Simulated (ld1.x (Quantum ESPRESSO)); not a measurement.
# Pseudopotential generation for Ac (Z = 89): RRKJ, PBE, scalar-relativistic.

```
Element                 : Ac
Generator               : ld1.x (Quantum ESPRESSO) 7.5
Type                    : norm-conserving RRKJ (Kleinman–Bylander form)
Functional              : PBE
Relativity              : scalar-relativistic
Frozen core             : [Xe] 4f14 5d10
Valence charge          : 11
Reference configuration : 5f0 6s2 6p6 6d1 7s0 7p0 (charge +2)
Partial waves           : 6s (bound): rc 2.80 bohr; 6p (bound): rc 3.25 bohr; 6d (bound): rc 2.60 bohr; 5f (bound, empty): rc 2.25 bohr
Local potential         : all-electron potential smoothed inside 1.75 bohr (lloc = -1)
Core correction         : a·sin(br)/r model core inside 2.05 bohr
```

All-electron outer shells of the reference configuration (PBE, scalar-relativistic, ld1.x):

```json
{"shell": "5p", "level (eV)": "-187.74", "outermost node (bohr)": "0.43", "outermost maximum (bohr)": "0.75"}
{"shell": "5d", "level (eV)": "-92.71", "outermost node (bohr)": "0.45", "outermost maximum (bohr)": "0.86"}
{"shell": "6s", "level (eV)": "-53.08", "outermost node (bohr)": "0.83", "outermost maximum (bohr)": "1.45"}
{"shell": "6p", "level (eV)": "-32.49", "outermost node (bohr)": "0.95", "outermost maximum (bohr)": "1.75"}
{"shell": "7s", "level (eV)": "-13.92", "outermost node (bohr)": "1.88", "outermost maximum (bohr)": "3.44"}
{"shell": "6d", "level (eV)": "-13.36", "outermost node (bohr)": "1.17", "outermost maximum (bohr)": "2.49"}
{"shell": "5f", "level (eV)": "-12.13", "outermost node (bohr)": "0.47", "outermost maximum (bohr)": "1.25"}
{"shell": "7p", "level (eV)": "-9.64", "outermost node (bohr)": "2.32", "outermost maximum (bohr)": "4.37"}
```

Calculated quality:

| Property | Result |
| --- | --- |
| Cutoffs needed | 12 Ry and 21 Ry (the cutoffs (Ry, on a coarse ladder) from which the occupation-weighted sum of valence levels, in a spherical-Bessel basis at the reference potential, stays within 10 and 1 mRy of its value at 400 Ry) The cutoffs count occupied waves only; the empty 7p level needs 35 Ry at the loose tolerance. |
| Ghost test | ghost state, extra bound levels that the all-electron valence spectrum of the same l lacks: s at -58.2 eV; a true bound ghost makes a file unfit for plane-wave use (spherical-Bessel basis up to 400 Ry, 20 bohr box) |
| Configuration tests | 6 of 7 tests not solved or not reliable; not counted: 5f0 6s1 6p6 6d1 7s2 7p0 (solver errors, printed error -658 eV); 5f0 6s2 6p6 6d1 7s2 7p0 (solver errors, printed error -620 eV); 5f0 6s2 6p6 6d1 7s0 7p1 (solver errors, printed error -614 eV); 3 more |

Generation and tests took about 4 s on one core of a shared server CPU.
